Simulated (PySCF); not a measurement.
**Ionisation energy of Ra⁷⁰⁺ by level of theory**

Ra⁷⁰⁺ [Ar] (1S) → Ra⁷¹⁺ [Ne] 3s2 3p5 (2P), as a difference of total energies. All numbers are calculated (PySCF 2.14, the spin-free X2C one-electron Hamiltonian (Gaussian nucleus), in an even-tempered Gaussian basis (17 s from 23 bohr⁻², ratio 2.5; 13 p from 30 bohr⁻², ratio 2.5; 4 d from 120 bohr⁻², ratio 2.7; 4 f from 180 bohr⁻², ratio 2.7)). Correlated levels: outer shells: 1s2 frozen; virtual orbitals above 40 to 60 times the deepest correlated orbital energy dropped. The calculations carry no spin-orbit coupling.

| method | ionisation energy (eV) |
| --- | --- |
| UHF | 8981.2 |
| LDA | 8980.8 |
| PBE | 8982.1 |
| PBE0 | 8982.5 |
| r2SCAN | 8984.1 |
| MN15 | 8988.9 |
| TPSSh | 8982.7 |
| MP2 (outer shells) | 8982.4 |
| SCS-MP2 (outer shells) | 8982.3 |

A first-order spin-orbit estimate (lowest level to lowest level, LS coupling) adds -242.8 eV.

Breit and QED terms and the two-electron picture change are absent.

For comparison: 8730 ± 60 eV (theoretical estimate listed by NIST; NIST Atomic Spectra Database, ionization energies).
